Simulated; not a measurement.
Reaction (silylene formation by 1,1-elimination): `CC[SiH](C)F` → ethane + `C[Si]F`

Isolated molecules relaxed with PBE0-D4/def2-TZVP; ΔE leaves out vibrations. CCSD(T)/CBS is the MP2 limit (def2-TZVPP, def2-QZVPP) plus CCSD(T) − MP2 in def2-TZVPP, frozen cores. This one scheme is used for every species. DFT in def2-TZVPP. HSE06 is defined as in plane-wave codes. One conformer a species, not always the lowest.

Is it downhill or uphill in electronic energy at CCSD(T)/CBS, and by how much? (Estimate.)

The program gave: Uphill: ΔE = +46.5 kcal/mol.

What do these levels give: B97M-V, HSE06-D4, BHLYP-D4, BLYP, r2SCANh, r2SCAN0, RPA@PBE/def2-TZVPP, MP2/def2-SVP, CCSD/def2-SVP, SCS-MP2/def2-TZVPP, CCSD(T)/def2-TZVPP, CCSD/CBS(def2)? (Estimate.)

Computed: B97M-V 45.6, HSE06-D4 48.2, BHLYP-D4 47.9, BLYP 35.5, r2SCANh 49.6, r2SCAN0 50.4, RPA@PBE/def2-TZVPP 42.1, MP2/def2-SVP 47.1, CCSD/def2-SVP 42.4, SCS-MP2/def2-TZVPP 46.9, CCSD(T)/def2-TZVPP 45.6, CCSD/CBS(def2) 46.1 kcal/mol.

Largest T1 diagnostic among the species: 0.014.

In def2-TZVPP, CCSD(T) changes the Hartree–Fock value by +2.1 kcal/mol (the triples alone add +0.5 kcal/mol) and MP2 changes it by +6.0 kcal/mol. From PBE to PBE0 (25 % exact exchange), in def2-TZVPP and without D4, ΔE moves by +3.9 kcal/mol.

Wall-clock times of runs on species here (6 to 14 atoms): CCSD(T)/def2-SVP single point (3 runs), 0.5 to 2.4 s each; CCSD(T)/def2-QZVPP single point (2 runs), 2 to 4.8 min each. They ran on 2 to 4 threads of AMD EPYC 9R45 or Arm Neoverse N1 (where recorded). Some hosts were shared with other jobs. The program was a development build.
